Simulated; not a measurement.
`BC([SiH3])Cl` + `[SiH3][NH][AlH][Cl]` → `[SiH3][N]([SiH3])[AlH][Cl]` + `BCCl` at 500 K and 1 bar (ligand exchange at the Si–C bond).

Calculated with an electronic-structure code (gas phase, PBE0-D4/def2-TZVP geometries, no zero-point term in ΔE). CCSD(T)/CBS is the MP2 limit (def2-TZVPP, def2-QZVPP) plus CCSD(T) − MP2 in def2-TZVPP, frozen cores. Each species was taken in one conformer, which may not be the lowest.

| species | CCSD(T)/CBS energy (Eh) | H − E (kJ/mol) | S (J/(mol·K)) |
| --- | --- | --- | --- |
| `BC([SiH3])Cl` | -815.28706 | 210.8 | 392.7 |
| `[SiH3][NH][AlH][Cl]` | -1048.70845 | 176.4 | 414.5 |
| `[SiH3][N]([SiH3])[AlH][Cl]` | -1339.00991 | 232.0 | 485.8 |
| `BCCl` | -525.00385 | 155.1 | 319.5 |

H − E and S are ideal-gas, rigid-rotor, harmonic terms from PBE0-D4/def2-TZVP, for one conformer and one mirror image of each species. 1 Eh = 2625.50 kJ/mol, R = 8.31446 J/(mol·K).

By hand: ΔE, ΔH, ΔS and ΔG.

ΔE = (-1339.00991) + (-525.00385) − (-815.28706) − (-1048.70845) = -0.01825 Eh = -47.9 kJ/mol. Δ(H − E) = 232.0 + 155.1 − 210.8 − 176.4 = -0.1, so ΔH = -48.0 kJ/mol. ΔS = 485.8 + 319.5 − 392.7 − 414.5 = -1.9 J/(mol·K). ΔG = -48.0 − 500 × (-1.9)/1000 = -47.0 kJ/mol.

By hand: the equilibrium constant, and the temperature at which ΔG would vanish if ΔH and ΔS stayed fixed.

log₁₀ K = −ΔG/(RT ln 10) = 4.9. ΔG = 0 at ΔH/ΔS = 25263 K, far beyond where these terms or the molecules hold.

The number of gas molecules stays the same, so ΔS is small and ΔH decides. A doubt of 5 kJ/mol in ΔE shifts log₁₀ K by 0.5 here. Other conformers and mirror images would add mixing entropy, several J/(mol·K) or more a flexible species. Modes under 60 cm⁻¹, often nearly free rotors, make the harmonic entropy too high. These are equilibria of isolated gas molecules and say nothing of rates. Largest T1 diagnostic: 0.011 (customary marks: 0.02 for closed shells, 0.045 for open ones).

Wall-clock times of runs on species here (7 to 12 atoms): PBE0-D4/def2-TZVPP single point (4 runs), 1.8 to 9.5 s each on 2 threads, plus one NVIDIA H100 GPU for one of the runs; PBE0-D4/def2-TZVP vibrational analysis (4 runs), 53 s to 4.4 min each on 2 threads, plus one NVIDIA H100 GPU for one of the runs. They ran on various AMD EPYC, Arm Neoverse and Intel Xeon processors. The hosts and some GPUs were shared, and the program was a development build.
